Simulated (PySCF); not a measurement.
C2H7BFN.
Numbering: `[CH3:1][NH:2][B:3]([CH3:4])[F:5]` (hydrogens: H6, H7, H8 on C1; H9 on N2; H10, H11, H12 on C4)

Structure used (PBE0-D3(BJ)/def2-SVP), in Å, numbered top down from 1:
```
atom  x, y, z in Å
C1     1.5647    0.1024   -0.5814
N2     0.8343   -0.2668    0.5999
B3    -0.5479   -0.2558    0.8223
C4    -1.6588    0.1765   -0.2005
F5    -0.9463   -0.6629    2.0461
H6     0.8716    0.4519   -1.3578
H7     2.2818    0.9186   -0.3876
H8     2.1318   -0.7454   -1.0036
H9     1.4101   -0.5787    1.3752
H10   -2.3247   -0.6782   -0.4046
H11   -2.2920    0.9556    0.2551
H12   -1.2878    0.5562   -1.1621
```

Jobs on this species (12 atoms, 40 electrons) with PySCF (density fitting). Hardware of each: one thread, Arm Neoverse V1 (aarch64), no GPU, on a shared host. Other jobs ran on the host; a repeat could differ by tens of per cent or more. Peak memory is the resident size of the whole Python process, interpreter and libraries included.

```tsv
level and settings	work	basis functions	SCF cycles	wall time	peak memory
delta-SCF UKS HF, pcX-2 on the ionised atom, pcseg-1 elsewhere, spin-free X2C	ΔSCF core ionisation, 5 holes	136	?	?	?
delta-SCF UKS PBE0, pcX-2 on the ionised atom, pcseg-1 elsewhere, spin-free X2C	ΔSCF core ionisation, 5 holes	136	?	?	?
delta-SCF UKS SCAN, def2-TZVP on the ionised atom, pcseg-1 elsewhere, spin-free X2C	ΔSCF core ionisation, 5 holes	122	?	?	?
delta-SCF UKS PBE, pcX-2 on the ionised atom, pcseg-1 elsewhere, spin-free X2C	ΔSCF core ionisation, 5 holes	136	78	18 s	0.52 GiB
delta-SCF UKS SCAN, pcX-2 on the ionised atom, pcseg-1 elsewhere, spin-free X2C	ΔSCF core ionisation, 5 holes	136	81	31 s	0.51 GiB
delta-SCF UKS B3LYP, pcX-2 on the ionised atom, pcseg-1 elsewhere, spin-free X2C	ΔSCF core ionisation, 5 holes	136	74	31 s	0.51 GiB
PBE0-D3(BJ)/def2-SVP, grid level 1	geometry optimisation from a GFN2-xTB start shaken at random	105	72	43 s	0.43 GiB
delta-SCF UKS SCAN, pcX-1 on the ionised atom, pcseg-1 elsewhere, spin-free X2C	ΔSCF core ionisation, 5 holes	115	81	25 s	0.52 GiB
delta-SCF UKS SCAN, pcX-2 on the ionised atom, pcseg-1 elsewhere, non-relativistic	ΔSCF core ionisation, 5 holes	136	81	30 s	0.52 GiB
```

Fill in the missing figures.

- delta-SCF UKS HF, pcX-2 on the ionised atom, pcseg-1 elsewhere, spin-free X2C; ΔSCF core ionisation, 5 holes: 16 s, 0.52 GiB, 73 SCF cycles
- delta-SCF UKS PBE0, pcX-2 on the ionised atom, pcseg-1 elsewhere, spin-free X2C; ΔSCF core ionisation, 5 holes: 31 s, 0.52 GiB, 74 SCF cycles
- delta-SCF UKS SCAN, def2-TZVP on the ionised atom, pcseg-1 elsewhere, spin-free X2C; ΔSCF core ionisation, 5 holes: 29 s, 0.52 GiB, 81 SCF cycles

What do all jobs in the table cost together?

About 4.2 min; the longest takes about 17 % of that, and about 2.7 times as long as the shortest.
